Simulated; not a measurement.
Ionisation ladder of einsteinium, from Es LXVII to Es LXXXVIII. Each ion is in the ground configuration listed by NIST, and IE = E(next ion) - E(this ion). Calculated with a radial shooting solver on a logarithmic mesh with Libxc functionals: Dirac Kohn-Sham, exchange-only PBE, spin-unpolarised, spherical densities, finite nucleus; open shells fill j = l - 1/2 first; Fermi nuclear charge, rms radius 5.85 fm (estimated from 0.836 A^(1/3) + 0.57 fm).

species          configuration  IE, Delta-SCF (eV)  -e(HOMO) (eV)   HOMO  IE, NIST (eV)    kind  error (eV)
Es LXVII     [Ar] 3d10 4s2 4p3              4709.9         4668.5  4p3/2           4700  theory        +9.9
Es LXVIII    [Ar] 3d10 4s2 4p2              5276.5         5230.5  4p1/2           5260  theory       +16.5
Es LXIX      [Ar] 3d10 4s2 4p1              5368.6         5322.5  4p1/2           5350  theory       +18.6
Es LXX           [Ar] 3d10 4s2              5623.1         5578.0  4s1/2           5600  theory       +23.1
Es LXXI          [Ar] 3d10 4s1              5713.7         5668.3  4s1/2           5690  theory       +23.7
Es LXXII             [Ar] 3d10              8962.0         8868.7  3d5/2           8960  theory        +2.0
Es LXXIII             [Ar] 3d9              9149.7         9055.7  3d5/2           9140  theory        +9.7
Es LXXIV              [Ar] 3d8              9338.9         9244.1  3d5/2           9330  theory        +8.9
Es LXXV               [Ar] 3d7              9529.4         9433.9  3d5/2           9530  theory        -0.6
Es LXXVI              [Ar] 3d6              9721.3         9625.1  3d5/2           9720  theory        +1.3
Es LXXVII             [Ar] 3d5              9914.5         9817.7  3d5/2           9910  theory        +4.5
Es LXXVIII            [Ar] 3d4             10408.5        10307.0  3d3/2          10400  theory        +8.5
Es LXXIX              [Ar] 3d3             10612.6        10510.3  3d3/2          10590  theory       +22.6
Es LXXX               [Ar] 3d2             10818.0        10715.1  3d3/2          10810  theory        +8.0
Es LXXXI              [Ar] 3d1             11024.8        10921.2  3d3/2          11010  theory       +14.8
Es LXXXII                 [Ar]             11592.8        11504.9  3p3/2          11570  theory       +22.8
Es LXXXIII        [Ne] 3s2 3p5             11768.9        11680.8  3p3/2          11740  theory       +28.9
Es LXXXIV         [Ne] 3s2 3p4             11945.3        11857.1  3p3/2          11930  theory       +15.3
Es LXXXV          [Ne] 3s2 3p3             12121.7        12033.5  3p3/2          12110  theory       +11.7
Es LXXXVI         [Ne] 3s2 3p2             13868.8        13767.2  3p1/2          13810  theory       +58.8
Es LXXXVII        [Ne] 3s2 3p1             14071.9        13970.4  3p1/2          14030  theory       +41.9
Es LXXXVIII           [Ne] 3s2             14516.6        14424.2  3s1/2          14460  theory       +56.6

Reference values: NIST Atomic Spectra Database (exp. = measured, semi-emp. = semi-empirical, theory = theoretical value adopted there). The ionisation energy per charge of the ion left behind rises most, in proportion, at Es LXXII ([Ar] 3d10), from 80.475 to 124.47 eV. Spin polarisation and multiplet splitting are left out, so open shells lie too high by an amount that depends on their filling.

Beside tabulated values, note that spin-unpolarised runs miss the spin-polarisation part of the exchange energy of open shells.

Time and hardware: 23 timed runs behind this needed 0.04 to 0.09 s of wall time each (median 0.07 s), on one thread (processor not recorded).
